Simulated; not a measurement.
The numbers below are computed, except where a source is named.
Kinetic energies: the exact non-interacting value of the Kohn-Sham orbitals and orbital-free approximations, in hartree. Species: Hg [Hg]; Lr3+ [Rn] 5f14; Ag [Kr] 4d10 5s1; Rb+ [Kr]. Code: a radial shooting solver on a logarithmic mesh with Libxc functionals. Model: non-relativistic Kohn-Sham, exchange-only B88, spin-polarised, spherical densities, point nucleus. Every spin shell is full or empty, so the densities are truly spherical. Functionals are evaluated on that one density, not self-consistently.

functional           Hg     Lr3+       Ag      Rb+
exact           18409.2  33557.0  5197.77  2938.25
Thomas-Fermi      17559    32133   4917.7   2767.4
von Weizsacker   6517.0    10907   2203.9   1349.3
TF + vW           24076    43040   7121.7   4116.7
LC94              18412    33571   5201.5   2939.7
revAPBEK          18442    33616   5214.1   2948.0
Thakkar           18265    33276   5169.4   2924.1
LKT               21337    38416   6218.8   3571.5
PG1               20691    37336   6000.7   3438.2
Ernzerhof         18321    33407   5177.6   2927.2

Run times: 4 timed runs behind this took 0.16 to 0.32 s of wall time each, on one thread (processor not recorded).
